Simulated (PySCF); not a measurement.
C₄H₈BN, SMILES CC1=CCB1N.

Geometry: B3LYP-D3(BJ)/def2-SVP. This is a generated structure with no PubChem entry under its InChIKey; it may be hypothetical. Other conformers were not sampled.

Two levels are set side by side: TDA-PBE/def2-SVPD (PySCF) and TDA-LC-ωPBE/def2-SVPD (PySCF). Vertical, same geometry. The lowest singlet is HOMO→LUMO+1 100 % with PBE and HOMO−1→LUMO+1 93 % with the other functional; states are paired by order. Differences are taken from unrounded values.

| quantity | TDA-LC-ωPBE | TDA-PBE | TDA-PBE minus TDA-LC-ωPBE |
|---|---|---|---|
| lowest singlet excitation (eV) | 6.45 | 5.46 | -0.99 |
| lowest triplet excitation (TDA) (eV) | 3.84 | 3.90 | 0.06 |
| first bright state (f over 0.05) (eV) | 6.52 | 5.82 | -0.70 |
| its oscillator strength | 0.20 | 0.09 | -0.11 |

A lower first singlet is the usual sign of a functional without exact exchange. Differences between two approximate levels are no errors against the true value.

Rough cost on one machine, each run with all the roots and properties that it gave: TDA-LC-ωPBE against TDA-PBE about 3 times.
